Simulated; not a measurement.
All-electron atom: Bh3+ in [Rn] 5f14 6d4.

Calculated with a radial shooting solver on a logarithmic mesh with Libxc functionals: Dirac Kohn-Sham, PBE, spin-unpolarised, spherical densities, finite nucleus; open shells fill j = l - 1/2 first; Fermi nuclear charge, rms radius 5.97 fm (estimated from 0.836 A^(1/3) + 0.57 fm).

Energy parts (eV):
part                       energy
total                 -1137186.88
kinetic                1547240.86
electron-nucleus      -3076199.31
Hartree                 409184.21
exchange-correlation    -17412.65

Orbitals (lengths in bohr, moments of r in powers of bohr; <r^-3> diverges for s and p1/2):
| orbital | occ. | eigenvalue (eV) | <r^2> | <r^-3> |
|---|---|---|---|---|
| 1s1/2 | 2 | -169274.6 | 0.0001652 | - |
| 2s1/2 | 2 | -33660.63 | 0.002367 | - |
| 2p1/2 | 2 | -32720.48 | 0.001554 | - |
| 2p3/2 | 4 | -24330.03 | 0.002704 | 62090 |
| 3s1/2 | 2 | -8914.285 | 0.01551 | - |
| 3p1/2 | 2 | -8462.156 | 0.01364 | - |
| 3p3/2 | 4 | -6455.027 | 0.01962 | 16500 |
| 3d3/2 | 4 | -5746.018 | 0.01443 | 2980 |
| 3d5/2 | 6 | -5383.716 | 0.01597 | 2063 |
| 4s1/2 | 2 | -2492.370 | 0.07005 | - |
| 4p1/2 | 2 | -2275.065 | 0.06836 | - |
| 4p3/2 | 4 | -1714.025 | 0.09293 | 4727 |
| 4d3/2 | 4 | -1374.143 | 0.08905 | 827.3 |
| 4d5/2 | 6 | -1279.271 | 0.09623 | 553.5 |
| 4f5/2 | 6 | -832.0012 | 0.08406 | 148.0 |
| 4f7/2 | 8 | -804.6549 | 0.08727 | 135.2 |
| 5s1/2 | 2 | -631.2165 | 0.2769 | - |
| 5p1/2 | 2 | -537.0061 | 0.2901 | - |
| 5p3/2 | 4 | -382.8489 | 0.3934 | 1290 |
| 5d3/2 | 4 | -245.3641 | 0.4567 | 199.6 |
| 5d5/2 | 6 | -223.0293 | 0.4960 | 130.5 |
| 5f5/2 | 6 | -65.5864 | 0.7943 | 23.08 |
| 5f7/2 | 8 | -61.4982 | 0.8386 | 20.57 |
| 6s1/2 | 2 | -124.3371 | 1.243 | - |
| 6p1/2 | 2 | -93.2189 | 1.470 | - |
| 6p3/2 | 4 | -65.4023 | 2.165 | 216.0 |
| 6d3/2 | 4 | -31.4956 | 3.945 | 19.39 |
| 6d5/2 | 0 | -29.3963 | 4.399 | 12.07 |

The highest occupied level is 6d3/2 at -31.496 eV. The electron density at the nucleus is 2.244e+07 e/bohr^3. Summed over all electrons, <r^2> = 51.95 bohr^2, which gives a Langevin (diamagnetic) susceptibility term of -41.1 x 10^-6 cm^3/mol. The density falls to 0.001 e/bohr^3 at r = 3.61 bohr.

Cost: the run behind this took 0.19 s of wall time on one thread of Arm Neoverse V2. The host was shared, so the time is rough.
